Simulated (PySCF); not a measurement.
## Computed structure and properties of [OsH4(NO)]−

System: [OsH4(NO)]− (singlet); start: template (Cs). Method: PySCF 2.14.0, RKS TPSS, Os def2-SVP with ECP60, H def2-SVP, N def2-SVP, O def2-SVP; non-relativistic Hamiltonian with scalar-relativistic core potentials where named; density fitting; no spin-orbit coupling.

Input of the relaxation:

```python
mol = gto.M(atom='''
Os     0.00000     0.29996     0.06928
H      0.00000     0.29996     1.78928
H      1.67500     0.29996    -0.32152
H      0.00000     1.97496    -0.32152
H     -1.67500     0.29996    -0.32152
N      0.00000    -1.40854    -0.32932
O      0.00000    -2.54794    -0.59512''',
    basis={'Os': 'def2-SVP', 'H': 'def2-SVP', 'N': 'def2-SVP', 'O': 'def2-SVP'},
    ecp={'Os': 'def2-SVP'},
    charge=-1, spin=0)
mf = dft.RKS(mol, xc='TPSS')
mf.grids.atom_grid = (50, 194)
mf = mf.density_fit()  # fitting sets: Os def2-universal-JKFIT, H def2-universal-JKFIT, N def2-universal-JKFIT, O def2-universal-JKFIT
mf.conv_tol = 1e-08; mf.max_cycle = 55
mf.kernel(dm0)  # dm0: converged density of the start geometry
# quasi-Newton relaxation in Cartesian coordinates to a largest gradient under 0.00045 Eh/bohr, steps kept in the point group
```

Run from Python with OMP_NUM_THREADS=2; the lines above give its settings. Where DIIS fails, smearing, a level shift and second-order steps follow.
It took 32 s on 2 threads of Arm Neoverse V1, on a shared host, from the converged density of the start.

Course of the relaxation:

```json
{"step": "0", "energy above end (eV)": "1.2116", "largest force component within the symmetry (eV/Å)": "4.003"}
{"step": "1", "energy above end (eV)": "0.4315", "largest force component within the symmetry (eV/Å)": "1.481"}
{"step": "2", "energy above end (eV)": "0.1547", "largest force component within the symmetry (eV/Å)": "0.663"}
{"step": "3", "energy above end (eV)": "0.0760", "largest force component within the symmetry (eV/Å)": "0.527"}
{"step": "4", "energy above end (eV)": "0.0217", "largest force component within the symmetry (eV/Å)": "0.359"}
{"step": "5", "energy above end (eV)": "0.0022", "largest force component within the symmetry (eV/Å)": "0.107"}
{"step": "6", "energy above end (eV)": "0.0010", "largest force component within the symmetry (eV/Å)": "0.027"}
{"step": "7", "energy above end (eV)": "0.0008", "largest force component within the symmetry (eV/Å)": "0.034"}
{"step": "8", "energy above end (eV)": "0.0005", "largest force component within the symmetry (eV/Å)": "0.029"}
{"step": "9", "energy above end (eV)": "0.0003", "largest force component within the symmetry (eV/Å)": "0.028"}
{"step": "10", "energy above end (eV)": "0.0001", "largest force component within the symmetry (eV/Å)": "0.019"}
{"step": "11", "energy above end (eV)": "0.0000", "largest force component within the symmetry (eV/Å)": "0.009"}
```

Relaxed geometry (Cs):

```xyz
7

Os    0.0000    0.2077   -0.0527
H     0.0000    0.1347    1.5387
H     1.6514    0.6360   -0.0458
H     0.0000    1.8575   -0.5407
H    -1.6514    0.6360   -0.0458
N     0.0000   -1.5687   -0.2144
O     0.0000   -2.6849   -0.6697
```

| contact | Å |
| --- | --- |
| Os1–H2 (H) | 1.593 |
| Os1–H3 (H) | 1.706 |
| Os1–H4 (H) | 1.721 |
| Os1–H5 (H) | 1.706 |
| Os1–N6 (NO) | 1.784 |

On the finer grid (75, 302):

```yaml
HOMO: 0.01 eV
LUMO: 2.14 eV
Dipole_about_the_centre_of_mass: 0.74 D
Set_of_Mulliken_populations_of_Os1_outside_the_core_potential: s 2.82, p 6.66, d 6.57, f 0.03
D3_BJ_dispersion_energy_not_in_the_energies: -0.158 eV
```

| atom | Mulliken (e) | Löwdin (e) | spin (e) |
| --- | --- | --- | --- |
| Os1 | -0.08 | -0.56 | 0.00 |
| H2 | -0.05 | 0.00 | 0.00 |
| H3 | -0.18 | -0.12 | 0.00 |
| H4 | -0.13 | -0.13 | 0.00 |
| H5 | -0.18 | -0.12 | 0.00 |
| N6 | -0.08 | 0.13 | 0.00 |
| O7 | -0.29 | -0.20 | 0.00 |

The highest filled level lies above zero, as often for anions with such functionals and bases; it isn't the detachment energy.

No frequency check is given here. The steps kept the symmetry Cs of the start, so a lower state may lie off it.

Taking off one H (charge -1, singlet; the rest: singlet) in vacuum, both parts rigid, costs 7.92 eV; the small basis without counterpoise inflates it.

Rigid scan of H along the line from its metal, all other atoms held (where the atom bridges, its other bond changes as well):

| distance to H2 (Å) | energy (eV) |
| --- | --- |
| 1.29 | 1.404 |
| 1.39 | 0.524 |
| 1.49 | 0.111 |
| 1.59 | 0.000 |
| 1.69 | 0.081 |
| 1.79 | 0.279 |
| 1.99 | 0.848 |
| 2.29 | 1.779 |
| 2.69 | 2.801 |
| 3.19 | 3.633 |

Taking off one NO (charge 1, singlet; the rest: singlet) in vacuum, both parts rigid, costs 20.81 eV; the small basis without counterpoise inflates it.

Rigid scan of NO along the line from its metal, all other atoms held (where the atom bridges, its other bond changes as well):

```tsv
distance to N6 (Å)	energy (eV)
1.48	2.960
1.58	1.077
1.68	0.222
1.78	0.000
1.88	0.153
1.98	0.512
2.18	1.461
2.48	2.809
2.88	4.007
3.38	4.754
```

One start shape was tried, so this needn't be the lowest isomer.
